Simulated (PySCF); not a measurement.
The same groups moved round the core (azulene hydroxy+boryl). Gas-phase values, no solvent. One relaxed conformer stands for each flexible species; it need not be the lowest. Strings in code marks are SMILES.

The S1 excitation (TDA) from two functionals at the same geometries (PBE0-D3(BJ)/def2-SVP), both in PySCF: PBE-D3(BJ)/def2-TZVP and ωB97X-D3(BJ)/def2-TZVP. Excitations are Tamm–Dancoff values on a coarser integration grid. The basis has no diffuse functions, so Rydberg states are missing or too high.

| species | ωB97X-D3(BJ)/def2-TZVP (eV) |
|---|---|
| `Bc1c(O)cc2cccccc1-2` | 3.14 |
| `Bc1cc(O)cc2cccc-2c1` | 2.42 |
| `Bc1ccc2ccc(O)ccc1-2` | 3.01 |
| `Bc1cccc2cc(O)cc-2c1` | 2.92 |

Task: What does PBE-D3(BJ)/def2-TZVP give for each?

Result: 
- `Bc1c(O)cc2cccccc1-2`: 2.85
- `Bc1cc(O)cc2cccc-2c1`: 2.27
- `Bc1ccc2ccc(O)ccc1-2`: 2.66
- `Bc1cccc2cc(O)cc-2c1`: 2.72
Over these rows, drawn at random from the members with no instability flagged (it was tested for open shells, ions and some series alone), PBE minus ωB97X-D3(BJ): mean -0.25 eV, from -0.36 eV to -0.15 eV.
